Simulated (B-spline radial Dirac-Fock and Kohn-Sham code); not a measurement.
## Subshell photoionisation cross sections of Db⁺ against photon energy

System: Db⁺, [Rn] 5f14 6d2 7s2 (predicted ground configuration).

Input of the calculation (task.json; shells as n, l, electrons):

```json
{"items": [{
  "Z": 105,
  "q": 1,
  "cfg": [[1, 0, 2], [2, 0, 2], [2, 1, 6], [3, 0, 2], [3, 1, 6], [3, 2, 10], [4, 0, 2], [4, 1, 6], [4, 2, 10], [4, 3, 14], [5, 0, 2], [5, 1, 6], [5, 2, 10], [5, 3, 14], [6, 0, 2], [6, 1, 6], [6, 2, 2], [7, 0, 2]],
  "A": 268,
  "rrms": 5.9599,
  "do": ["binding", "quiet", "photo", "scan"],
  "hv": [52.1, 58.4, 60, 156.0, 200, 400, 2140.0, 2860.0, 2984.4, 3030.0, 6020.0, 9251.7, 30600.0, 100000, 150000, 200000]
}]}
```

Command: `python xray_run.py task.json out`

Calculated with an atomic code on a B-spline grid, using independent-particle photoionisation in a Dirac-Hartree-Slater potential with a Latter tail, all multipoles, thresholds from Dirac-Fock ΔSCF. Values are in kb per electron; a dash marks an energy below the computed threshold. Values for outer subshells far above threshold carry numerical ripple of a few per cent.

| hν (eV) | 3p3/2 | 3d3/2 | 4d3/2 | 4d5/2 | 6s |
| --- | --- | --- | --- | --- | --- |
| 156 | – | – | – | – | 48.7 |
| 200 | – | – | – | – | 28.2 |
| 400 | – | – | – | – | 9.24 |
| 2140 | – | – | 30.2 | 30.7 | 0.850 |
| 2860 | – | – | 19.5 | 18.8 | 0.529 |
| 2984.4 | – | – | 18.1 | 17.4 | 0.493 |
| 3030 | – | – | 17.6 | 16.9 | 0.481 |
| 6020 | – | 22.5 | 4.23 | 3.73 | 0.162 |
| 9251.7 | 6.00 | 6.73 | 1.43 | 1.21 | 0.0748 |
| 30600 | 0.382 | 0.145 | 0.0401 | 0.0294 | 0.00798 |
| 100000 | 0.0141 | 0.00217 | 0.000678 | 0.000422 | 0.000629 |
| 150000 | 0.00423 | 0.000506 | 0.000162 | 9.54e-05 | 0.000249 |
| 200000 | 0.00180 | 0.000182 | 5.90e-05 | 3.37e-05 | 0.000127 |

At 200000 eV the multipoles beyond E1 give 51.4 % of 3p3/2, 71.7 % of 3d3/2, 71.1 % of 4d3/2, 72.7 % of 4d5/2, 23.3 % of 6s.
